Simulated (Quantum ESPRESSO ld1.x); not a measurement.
The run below uses ld1.x (Quantum ESPRESSO 7.5).

```
 &input
    zed=84.0,
    iswitch=1,
    rel=2,
    dft='BLYP',
    config='[Kr] 4d10 4f10',
    rel_dist='average',
    verbosity='high',
    lsmall=.true.,
    prefix='ld1',
    max_out_wfc=37,
    file_charge='ld1.rho',
 /
```

Command: `OMP_NUM_THREADS=1 ld1.x < ld1.in > ld1.out`

Output (excerpt):

```
     Program LD1 v.7.5 starts

     --------------------------- All-electron run ----------------------------

     dirac relativistic calculation

     atomic number is 84.00
     dft =BLYP   lsd =0 sic =0 latt =0  beta=0.20 tr2=1.0E-14
     Exchange-correlation= BLYP
                           (   1   3   1   3   0   0   0)
     mesh =2131 r(mesh) = 100.40211 a.u. xmin = -8.00 dx = 0.00800
     1 Ry =  13.60569312 eV, c = 137.03599908

     n l j   nl                  e(Ry)          e(Ha)          e(eV)
     Spin orbit split results
     1 0 0.5 1S 1( 2.00)   -6908.920797683   -3454.460398841 -94000.6561843
     2 0 0.5 2S 1( 2.00)   -1298.006754354    -649.003377177 -17660.2815713
     2 1 0.5 2P 1( 2.00)   -1250.118311959    -625.059155979 -17008.7261199
     2 1 1.5 2P 1( 4.00)   -1069.381533636    -534.690766818 -14549.6769780
     3 0 0.5 3S 1( 2.00)    -362.358290173    -181.179145086  -4930.1356967
     3 1 0.5 3P 1( 2.00)    -340.777855142    -170.388927571  -4636.5189202
     3 1 1.5 3P 1( 4.00)    -300.003475636    -150.001737818  -4081.7552253
     4 0 0.5 4S 1( 2.00)    -129.289043386     -64.644521693  -1759.0670485
     4 1 0.5 4P 1( 2.00)    -119.814708271     -59.907354136  -1630.1621524
     4 1 1.5 4P 1( 4.00)    -109.058703701     -54.529351850  -1483.8192549
     3 2 1.5 3D 1( 4.00)    -264.913325584    -132.456662792  -3604.3294121
     3 2 2.5 3D 1( 6.00)    -256.293048090    -128.146524045  -3487.0445619
     4 2 1.5 4D 1( 4.00)     -93.697327522     -46.848663761  -1274.8170847
     4 2 2.5 4D 1( 6.00)     -91.605339630     -45.802669815  -1246.3541394
     4 3 2.5 4F 1( 4.29)     -71.790196945     -35.895098473   -976.7553889
     4 3 3.5 4F 1( 5.71)     -71.249018121     -35.624509061   -969.3922759
     Averaged results
     1 0     1S 1( 2.00)   -6908.920797683   -3454.460398841 -94000.6561843
     2 0     2S 1( 2.00)   -1298.006754354    -649.003377177 -17660.2815713
     2 1     2P 1( 6.00)   -1129.627126410    -564.813563205 -15369.3600253
     3 0     3S 1( 2.00)    -362.358290173    -181.179145086  -4930.1356967
     3 1     3P 1( 6.00)    -313.594935471    -156.797467736  -4266.6764569
     4 0     4S 1( 2.00)    -129.289043386     -64.644521693  -1759.0670485
     4 1     4P 1( 6.00)    -112.644038558     -56.322019279  -1532.6002208
     3 2     3D 1(10.00)    -259.741159088    -129.870579544  -3533.9585020
     4 2     4D 1(10.00)     -92.442134787     -46.221067394  -1257.7393175
     4 3     4F 1(10.00)     -71.480951903     -35.740475952   -972.5478957

     final scf error:  3.5E-15 reached in  33 iterations

     Etot =  -43765.868068 Ry,  -21882.934034 Ha, -595464.970201 eV

     Ekin =   51547.302835 Ry,   25773.651418 Ha,  701336.783696 eV
     Encl = -107589.467373 Ry,  -53794.733687 Ha,-1463829.276346 eV
     Eh   =   13025.448229 Ry,    6512.724115 Ha,  177220.251397 eV
     Exc  =    -749.151760 Ry,    -374.575880 Ha,  -10192.728949 eV

     normalization and overlap integrals

     s(1S/1S) =  1.000000  <r> =   0.0155  <r2> =    0.0003  r(max) =   0.0094
     LC norm =  0.89653975 + SC norm =  0.10346025 =  1.00000000
     s(2S/2S) =  1.000000  <r> =   0.0646  <r2> =    0.0050  r(max) =   0.0553
     LC norm =  0.97603389 + SC norm =  0.02396611 =  1.00000000
     s(2P/2P) =  1.000000  <r> =   0.0529  <r2> =    0.0035  r(max) =   0.0408
     LC norm =  0.97594232 + SC norm =  0.02405768 =  1.00000000
     s(2P/2P) =  1.000000  <r> =   0.0621  <r2> =    0.0047  r(max) =   0.0483
     LC norm =  0.97899425 + SC norm =  0.02100575 =  1.00000000
     s(3S/3S) =  1.000000  <r> =   0.1678  <r2> =    0.0323  r(max) =   0.1565
     LC norm =  0.99187454 + SC norm =  0.00812546 =  1.00000000
     s(3P/3P) =  1.000000  <r> =   0.1584  <r2> =    0.0293  r(max) =   0.1456
     LC norm =  0.99193005 + SC norm =  0.00806995 =  1.00000000
     s(3P/3P) =  1.000000  <r> =   0.1749  <r2> =    0.0355  r(max) =   0.1616
     LC norm =  0.99281414 + SC norm =  0.00718586 =  1.00000000
     s(4S/4S) =  1.000000  <r> =   0.3622  <r2> =    0.1480  r(max) =   0.3455
     LC norm =  0.99703596 + SC norm =  0.00296404 =  1.00000000
     s(4P/4P) =  1.000000  <r> =   0.3613  <r2> =    0.1483  r(max) =   0.3427
     LC norm =  0.99712483 + SC norm =  0.00287517 =  1.00000000
     s(4P/4P) =  1.000000  <r> =   0.3923  <r2> =    0.1744  r(max) =   0.3743
     LC norm =  0.99744304 + SC norm =  0.00255696 =  1.00000000
     s(3D/3D) =  1.000000  <r> =   0.1516  <r2> =    0.0270  r(max) =   0.1251
     LC norm =  0.99293003 + SC norm =  0.00706997 =  1.00000000
     s(3D/3D) =  1.000000  <r> =   0.1566  <r2> =    0.0286  r(max) =   0.1291
     LC norm =  0.99316296 + SC norm =  0.00683704 =  1.00000000
     s(4D/4D) =  1.000000  <r> =   0.3889  <r2> =    0.1737  r(max) =   0.3625
     LC norm =  0.99761995 + SC norm =  0.00238005 =  1.00000000
     s(4D/4D) =  1.000000  <r> =   0.3981  <r2> =    0.1817  r(max) =   0.3713
     LC norm =  0.99769881 + SC norm =  0.00230119 =  1.00000000
     s(4F/4F) =  1.000000  <r> =   0.3829  <r2> =    0.1696  r(max) =   0.3164
     LC norm =  0.99799173 + SC norm =  0.00200827 =  1.00000000
     s(4F/4F) =  1.000000  <r> =   0.3870  <r2> =    0.1731  r(max) =   0.3189
     LC norm =  0.99802239 + SC norm =  0.00197761 =  1.00000000

     LC charge = 55.41743151 + SC charge =  0.58256849 = 56.00000000

     ------------------------ End of All-electron run ------------------------
```

Run on one thread of a shared host, so times are rough (Intel(R) Xeon(R) Processor @ 2.60GHz): 0.44 s of CPU time, 1.4 s wall, 33 iterations on 2131 mesh points.
